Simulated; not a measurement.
Values are calculated unless marked as measured or tabulated.
All-electron atom: Cr5+ in [Ar] 4s1 (not the ground configuration). Code: a radial shooting solver on a logarithmic mesh with Libxc functionals. Model: Dirac Kohn-Sham, relativistic LDA (MacDonald-Vosko exchange, VWN5 correlation), spin-unpolarised, spherical densities, finite nucleus; Fermi nuclear charge, rms radius 3.6452 fm.

Radial electron density D(r) = 4 pi r^2 rho(r):

```
   r/bohr * D(r) (the largest magnitude, 31.6, reaches the edge; | marks zero)
 0.002097 |*
 0.002384 |*
 0.002709 |*
 0.003079 | *
   0.0035 | *
 0.003977 |  *
 0.004485 |   *
 0.005097 |   *
 0.005793 |     *
 0.006584 |      *
 0.007483 |       *
 0.008505 |         *
 0.009666 |            *
  0.01099 |              *
  0.01249 |                 *
  0.01419 |                     *
    0.016 |                        *
  0.01819 |                            *
  0.02067 |                                *
  0.02349 |                                    *
   0.0267 |                                        *
  0.03035 |                                            *
  0.03449 |                                               *
   0.0392 |                                                 *
  0.04455 |                                                 *
  0.05063 |                                                *
  0.05755 |                                               *
  0.06489 |                                            *
  0.07375 |                                         *
  0.08382 |                                       *
  0.09526 |                                      *
   0.1083 |                                      *
   0.1231 |                                         *
   0.1399 |                                             *
    0.159 |                                                 *
   0.1807 |                                                     *
   0.2053 |                                                      *
   0.2315 |                                                    *
   0.2631 |                                               *
   0.2991 |                                      *
   0.3399 |                             *
   0.3863 |                     *
   0.4391 |                *
    0.499 |               *
   0.5672 |                *
   0.6446 |                  *
   0.7326 |                   *
   0.8327 |                  *
   0.9388 |               *
    1.067 |           *
    1.213 |       *
    1.378 |    *
    1.567 |  *
     1.78 | *
    2.024 |*
      2.3 |*
    2.614 |*
    2.971 *
     3.35 *
    3.807 *
    4.327 *
    4.918 *
    5.589 *
```

D(r) has 3 maxima, at r = 0.0442, 0.202, 0.733 bohr, and minima at 0.0976, 0.499 bohr, inside which lie 2.12, 10.38 electrons.

The run behind this needed 0.04 s of wall time on one thread (processor not recorded).
